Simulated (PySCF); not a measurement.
Substituent chemical shifts

Parent skeleton `[SiH3:1][CH2:2][SiH3:3]`; one hydrogen on atom 2 is replaced by X. Hydrogens on one atom are averaged.

Non-relativistic Hamiltonian, averaged over atoms made equivalent by symmetry, fast rotation or ring inversion, a single conformation, in vacuum. Geometry: PBE0-D3(BJ)/def2-SVP; PBE0/pcSseg-1 with gauge-including orbitals; PySCF 2.14.0 with density-fitted response routines.

Chemical shifts δ = σref − σ; ²⁹Si (σref 351.99) and ¹³C (σref 184.41) and ¹H (σref 31.27) against TMS, all at this level.

Parent (X = H): Si1/Si3 -65.7, C2 -16.8, H(Si1)/H(Si3) 3.99, H(C2) -0.22 ppm. Effects are Δδ = δ(X) − δ(H), positive for deshielding.

Question: Give Δδ (ppm) for X = cBu, tBu, CH2OCH3, Cl, OCHF2.

Answer: 
```tsv
X	SMILES	Si1/Si3	C2	H(Si1)/H(Si3)	H(C2)
cBu	[SiH3]C([SiH3])C1CCC1	-1.7	+27.3	-0.13	+0.24
tBu	CC(C)(C)C([SiH3])[SiH3]	-4.2	+28.9	-0.06	+0.44
CH2OCH3	COCC([SiH3])[SiH3]	+0.8	+19.5	-0.16	+1.00
Cl	[SiH3]C([SiH3])Cl	+7.3	+40.6	+0.12	+2.83
OCHF2	FC(F)OC([SiH3])[SiH3]	+3.9	+67.4	+0.11	+3.51
```

Question: Which position responds most, and to which substituents?

Answer: C2: from +19.5 ppm with CH2OCH3 to +67.4 ppm with OCHF2.

Timing: 6 timed runs behind this (PBE0/pcSseg-1 NMR shielding; inputs of 11 to 23 atoms) took 7.2 s to 1.8 min of wall time each (median 22 s), on one thread of Intel Xeon 6975P-C or Intel Xeon at 2.5 GHz (where recorded). Some hosts were shared with other jobs.
